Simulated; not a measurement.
The numbers below are computed, except where a source is named.
Fm48+, configuration [Kr] 4d10 4f6.

Code: a radial shooting solver on a logarithmic mesh with Libxc functionals. Model: scalar-relativistic Kohn-Sham, PBEsol, spin-polarised, spherical densities, point nucleus; open shells are filled with parallel spins first (spin-orbit coupling, left out, can overturn this in heavy ions).

Energy parts (Ry):
part                        energy
total                  -66492.2843
kinetic                 82339.1288
electron-nucleus      -163298.2131
Hartree                 15374.5948
exchange-correlation     -907.7948

Orbitals (lengths in bohr, moments of r in powers of bohr; <r^-3> diverges for s and p1/2; r(max) is where P^2 peaks):
| orbital | occ. | eigenvalue (Ry) | r(max) | <r^-3> | <r^4> | <r^2> |
|---|---|---|---|---|---|---|
| 1s down | 1 | -10665.52 | 0.006889 | - | 1.228e-07 | 0.0002039 |
| 1s up | 1 | -10665.52 | 0.006889 | - | 1.228e-07 | 0.0002039 |
| 2s up | 1 | -2188.258 | 0.04215 | - | 0.00001610 | 0.003013 |
| 2s down | 1 | -2188.222 | 0.04215 | - | 0.00001609 | 0.003013 |
| 2p up | 3 | -1785.519 | 0.03708 | 68440 | 0.00001623 | 0.002844 |
| 2p down | 3 | -1785.482 | 0.03708 | 68450 | 0.00001622 | 0.002843 |
| 3s up | 1 | -681.6494 | 0.1200 | - | 0.0005568 | 0.01922 |
| 3s down | 1 | -680.8599 | 0.1199 | - | 0.0005551 | 0.01919 |
| 3p up | 3 | -571.7221 | 0.1250 | 17360 | 0.0007101 | 0.02136 |
| 3p down | 3 | -570.8542 | 0.1249 | 17400 | 0.0007076 | 0.02132 |
| 3d up | 5 | -490.1786 | 0.1026 | 1770 | 0.0005493 | 0.01786 |
| 3d down | 5 | -489.4954 | 0.1025 | 1775 | 0.0005465 | 0.01782 |
| 4s up | 1 | -284.3930 | 0.2610 | - | 0.009318 | 0.08146 |
| 4s down | 1 | -283.2788 | 0.2611 | - | 0.009360 | 0.08164 |
| 4p up | 3 | -246.5038 | 0.2809 | 5366 | 0.01273 | 0.09470 |
| 4p down | 3 | -245.4952 | 0.2810 | 5337 | 0.01280 | 0.09496 |
| 4d up | 5 | -214.6272 | 0.2793 | 529.6 | 0.01398 | 0.09742 |
| 4d down | 5 | -213.6210 | 0.2795 | 526.1 | 0.01409 | 0.09779 |
| 4f up | 6 | -185.0686 | 0.2316 | 129.7 | 0.01104 | 0.08344 |
| 4f down | 0 | -183.8523 | 0.2321 | 129.2 | 0.01119 | 0.08394 |
| 5s up | 0 | -152.8479 | 0.4877 | - | 0.09003 | 0.2590 |
| 5s down | 0 | -152.3413 | 0.4888 | - | 0.09080 | 0.2601 |
| 5p up | 0 | -137.0102 | 0.5270 | 2136 | 0.1211 | 0.2998 |
| 5p down | 0 | -136.5744 | 0.5282 | 2120 | 0.1222 | 0.3011 |

The highest occupied level is 4f up at -2518.0 eV. For comparison, the ionisation energy in NIST's Atomic Spectra Database is 2490 eV (theoretical). In exact Kohn-Sham theory the highest level is minus the ionisation energy, but local and semilocal functionals leave it too shallow, through self-interaction and a potential that decays too fast; potentials with the right tail come closer. Spin moment in Bohr magnetons: 6.

Timing: the run behind this took 0.24 s of wall time on one thread (processor not recorded).
